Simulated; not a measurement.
The numbers below are computed, except where a source is named.
Al4+, 9 electrons, occupied as [He] 2s2 2p5 (the NIST ground configuration).

Level of theory: non-relativistic Kohn-Sham, TPSS, spin-polarised, spherical densities, point nucleus; open shells are filled with parallel spins first; meta-GGA in the generalised Kohn-Sham scheme (a radial shooting solver on a logarithmic mesh with Libxc functionals).

Energy parts (eV):
part                      energy
total                  -6421.759
kinetic                 6413.489
electron-nucleus      -14709.262
Hartree                 2329.322
exchange-correlation    -455.308

Orbitals (lengths in bohr, moments of r in powers of bohr; r(90%) holds 90 % of the orbital's charge):
orbital	occ.	eigenvalue (eV)	r(90%)	<r^4>
1s up	1	-1594.287	0.215	0.0009831
1s down	1	-1592.673	0.215	0.0009788
2s up	1	-178.5316	0.943	0.3356
2s down	1	-175.3626	0.950	0.3449
2p up	3	-140.6216	0.939	0.3368
2p down	2	-137.1963	0.950	0.3525
3s up	0	-48.1337	2.64	20.68

The highest occupied level is 2p down at -137.20 eV. The electron density at the nucleus is 1406 e/bohr^3. Spin moment in Bohr magnetons: 1. Virial ratio -V/T = 2.00129. The spin density at the nucleus is 0.1127 e/bohr^3 (1s -0.6222, 2s 0.7348), a Fermi contact field of 5.91 T. For comparison, the ionisation energy in NIST's Atomic Spectra Database is 153.83 eV (semi-empirical). In exact Kohn-Sham theory the highest level is minus the ionisation energy, but local and semilocal functionals leave it too shallow, through self-interaction and a potential that decays too fast; potentials with the right tail come closer.

Cost: the calculation behind this took 0.16 s of wall time on one thread of Arm Neoverse N1. The host was shared with other jobs, which can slow a run.
